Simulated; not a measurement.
C3H6OZn can be A, `CC[C](=O)[ZnH]`, or B, `[CH3][Zn][CH2]C=O`.

Computed with an electronic-structure code on PBE0-D4/def2-TZVP structures; ΔE is electronic, products minus reactants. CCSD(T)/CBS is the MP2 limit (def2-TZVPP, def2-QZVPP) plus CCSD(T) − MP2 in def2-TZVPP, frozen cores. Functionals use def2-TZVPP. B3LYP here is the variant with VWN-RPA as its local correlation; programs differ in this. Scalar relativity is left out up to krypton. One conformer a species, not always the lowest.

A:

```xyz
11

C     1.1266   -0.5651    0.5546
C    -0.0446   -0.8927   -0.3578
C    -1.1600    0.1185   -0.2393
O    -2.3108   -0.2246   -0.0791
Zn   -0.8888    2.1050   -0.3196
H     1.9539   -1.2586    0.3969
H     0.8360   -0.6221    1.6061
H     1.5079    0.4445    0.3689
H    -0.4513   -1.8893   -0.1613
H     0.2867   -0.8665   -1.4046
H    -0.8555    3.6508   -0.3649
```

B:

```xyz
11

C    -0.822    1.045    2.057
Zn   -0.311   -0.018    0.522
C     0.214   -1.135   -1.020
C     0.991   -0.302   -1.944
O     2.185   -0.119   -1.895
H    -0.001    1.103    2.775
H    -1.079    2.063    1.752
H    -1.688    0.612    2.562
H    -0.697   -1.523   -1.480
H     0.823   -1.941   -0.602
H     0.388    0.216   -2.726
```

Task: Which is lower in electronic energy at CCSD(T)/CBS, and by how much? (An estimate is asked.)

Result: The calculation gave: B, by 14.4 kcal/mol.

Task: Give E(B) − E(A) in kcal/mol with MP2/def2-TZVPP, B2PLYP, PBE0-D4, ωB97M-V, B3LYP-D4, B3LYP, PBE-D4. (An estimate is asked.)

Result: The calculation gave: MP2/def2-TZVPP -16.7, B2PLYP -14.6, PBE0-D4 -13.9, ωB97M-V -13.3, B3LYP-D4 -12.9, B3LYP -14.0, PBE-D4 -13.5. None reverses the order clearly.

Largest T1 diagnostic: 0.016.

In def2-TZVPP, CCSD(T) changes the Hartree–Fock value by −1.9 kcal/mol (the triples alone add −0.1 kcal/mol) and MP2 by −4.7 kcal/mol. The D4 term adds +1.1 kcal/mol with B3LYP and +0.6 kcal/mol with PBE0; it sums over pairs of atoms, weighted by their polarisabilities, and B3LYP, whose exchange is more repulsive, gets the larger term.

Wall times of runs on species here (11 atoms): PBE-D4/def2-TZVPP single point (2 runs), 1.9 to 2.4 s each; B3LYP-D4/def2-TZVPP single point (2 runs), 1.9 to 2.5 s each; PBE0-D4/def2-TZVPP single point (2 runs), 1.7 to 2.6 s each; wB97M-V/def2-TZVPP single point (2 runs), 2.6 to 2.9 s each; PBE0-D4/def2-TZVP relaxation (2 runs), 15 to 27 s each. They ran on one NVIDIA H100 GPU, with 2 threads of AMD EPYC 7R13. The hosts and some GPUs were shared, so the times are rough. The program was a development build.
